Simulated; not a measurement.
Cf XLVI, 53 electrons, occupied as [Kr] 4d10 4f7. Method: scalar-relativistic Kohn-Sham, LDA (Slater exchange, VWN5 correlation), spin-polarised, spherical densities, finite nucleus; open shells are filled with parallel spins first (spin-orbit coupling, left out, can overturn this in heavy ions); Fermi nuclear charge, rms radius 5.84 fm (estimated from 0.836 A^(1/3) + 0.57 fm); computed with a radial shooting solver on a logarithmic mesh with Libxc functionals.

Unscreened Slater integrals over Kohn-Sham orbitals (eV). They are taken over the spin-up orbitals. Empty in this configuration: 5s.

F0(4f,4f): 87.187
F2(4f,4f): 46.587
F4(4f,4f): 30.508
F6(4f,4f): 22.357
F0(4f,4d): 82.961
F2(4f,4d): 41.313
F4(4f,4d): 26.817
G1(4f,4d): 42.231
G3(4f,4d): 29.190
G5(4f,4d): 21.463
F0(4f,4p): 83.388
F2(4f,4p): 42.098
G2(4f,4p): 33.434
G4(4f,4p): 24.536
F0(4f,4s): 86.638
G3(4f,4s): 31.129
F0(4f,5s): 57.935
G3(4f,5s): 6.3076
F0(4d,4d): 80.692
F2(4d,4d): 41.088
F4(4d,4d): 27.931
F0(4d,4p): 80.984
F2(4d,4p): 41.451
G1(4d,4p): 51.801
G3(4d,4p): 33.070
F0(4d,4s): 83.671
G2(4d,4s): 41.589
F0(4d,5s): 57.147
G2(4d,5s): 6.9997
F0(4p,4p): 81.494
F2(4p,4p): 42.367
F0(4p,4s): 84.166
G1(4p,4s): 55.979
F0(4p,5s): 57.282
G1(4p,5s): 6.0269
F0(4s,4s): 87.261
F0(4s,5s): 58.125
G0(4s,5s): 4.3099
F0(5s,5s): 48.377

Derived for the open shells (J is the average intra-shell exchange parameter used in DFT+U). 4f: F4/F2 = 0.655, F6/F2 = 0.480, J = (286 F2 + 195 F4 + 250 F6)/6435 = 3.864 eV.

The run behind this took 0.22 s of wall time on one thread (processor not recorded).
